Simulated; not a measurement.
Reactions of `CO[SiH](N)Br`.

Isolated molecules relaxed with PBE0-D4/def2-TZVP; ΔE leaves out vibrations. CBS: MP2 limit from def2 TZ/QZ plus the TZ coupled-cluster correction, frozen cores. This one scheme is used for every species. Functionals use def2-TZVPP. B3LYP here is the variant with VWN-RPA as its local correlation; programs differ in this. Open shells (•) are unrestricted, without spin–orbit coupling. For Br outer-core shells are correlated without core-valence functions, which leaves a few kJ/mol of doubt a bond. Scalar relativity is left out up to krypton. Each species was taken in one conformer, which may not be the lowest.

```tsv
reaction	ωB97M-V (kcal/mol)	B2PLYP (kcal/mol)	B3LYP-D4 (kcal/mol)	PBE-D4 (kcal/mol)	CCSD(T)/CBS(def2) (kcal/mol)
`CO[SiH](N)Br` → `[CH2]` (triplet) + `N[SiH](O)Br`	91.8	89.1	90.6	92.7	90.6
`CO[SiH](N)Br` + silanol → `CO[SiH](Br)O[SiH3]` + NH₃	-15.1	-15.5	-16.4	-14.0	-16.1
`CO[SiH](N)Br` → `NC[SiH](O)Br`	13.8	14.7	14.3	11.1	13.7
`CO[SiH](N)Br` + `CBS[SiH3]` → `CCBS[SiH3]` + `N[SiH](O)Br`	-10.1	-9.9	-9.0	-10.1	-11.1
`CO[SiH](N)Br` → `N[Si]Br` + CH₃OH	53.9	53.3	53.0	50.3	55.8
`CO[SiH](N)Br` → HBr + `CO[Si]N`	54.4	53.4	53.5	52.8	56.5
`CO[SiH](N)Br` → `OCN[SiH2]Br`	37.4	37.6	37.1	34.1	37.6
`CO[SiH](N)Br` → `C[O]`• + `N[SiH]Br`•	121.1	117.0	113.7	111.7	124.1
```

Largest T1 diagnostic: 0.019, for `C[O]`•.

Wall times of runs on species here (2 to 14 atoms): PBE-D4/def2-TZVPP single point (16 runs), 0.5 to 8 s each on 2 to 4 threads, plus one NVIDIA H100 GPU for one of the runs; PBE0-D4/def2-TZVP vibrational analysis (12 runs), 1.9 s to 3.4 min each on 2 to 4 threads. They ran on various AMD EPYC, Arm Neoverse and Intel Xeon processors (where recorded). Some hosts and some GPUs were shared, so the times are rough. The program was a development build.
